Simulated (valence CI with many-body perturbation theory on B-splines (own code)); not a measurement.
**Cm LXXIV: what each term of the Hamiltonian does**

Calculated by valence CI with perturbative core correlation (CI+MBPT): five valence electrons over a frozen Dirac-Fock core [Ar], a basis of 7 s, 7 p, 8 d, 6 f, 4 g, 1 h functions for each j, with the one-electron correlation potential Σ1 (screened to all orders), the two-electron term Σ2, the three-electron term Σ3, Breit, model QED; selected single and double excitations, second order for the rest (own B-spline code, finite nucleus).

No measured spectrum was set against this ion. As an estimate, large intervals hold to a few tenths of a per cent, small ones and those within an open d or f shell to about a per cent. The list stops below the first excitations out of the core. Only levels of the ground parity were solved; by the run's estimate the other parity begins above the list, which can be wrong where configurations are misplaced.

Each rung adds one term. CI alone is the Dirac-Coulomb CI over the frozen core; QED comes last and gives the full result, which names the levels. Energies are above (3d3/2^4 3d5/2) J=5/2 on the same rung, in cm⁻¹.

Levels are named by their leading jj configuration (3d3/2^4 stands for four electrons in 3d with j = 3/2), which in mixed levels can hold well under half, so a name can repeat and another be missing. Letters in brackets count levels of one name in rising energy.

```tsv
Level	CI alone	+ Σ1	+ Σ2	+ Σ3	+ Breit	Full
(3d3/2^3 3d5/2^2) J=5/2 [a]	1835290	1840020	1849380	1851050	1816410	1821150
(3d3/2^3 3d5/2^2) J=11/2	1995510	2000270	2011040	2010870	1931350	1936080
(3d3/2^3 3d5/2^2) J=7/2 [a]	1967750	1972500	1980230	1981480	1931920	1936650
(3d3/2^3 3d5/2^2) J=3/2 [a]	1985220	1989980	1995500	1995940	1965090	1969810
(3d3/2^3 3d5/2^2) J=9/2	2058170	2062950	2070550	2071320	2009400	2014140
(3d3/2^3 3d5/2^2) J=5/2 [b]	2101690	2106490	2110240	2112060	2063460	2068200
(3d3/2^3 3d5/2^2) J=7/2 [b]	2148430	2153230	2157440	2157470	2107300	2112040
(3d3/2^3 3d5/2^2) J=1/2	2160510	2165360	2167070	2168540	2133340	2138110
(3d3/2^3 3d5/2^2) J=3/2 [b]	2361860	2366770	2366020	2366920	2340030	2344810
```

Problem. How does the ionisation energy move along the ladder, and which term matters most?

Solution. CI alone 9174.8, + Σ1 9176.9, + Σ2 9188.4, + Σ3 9188.7, + Breit 9182.8, + QED 9182.8 eV. The largest step is Σ2, 11.5 eV. NIST lists 9180 ± 90 eV (theoretical).

The calculation behind this took 65 s of wall time on one thread of Arm Neoverse V2. The host was shared, so the time is rough.
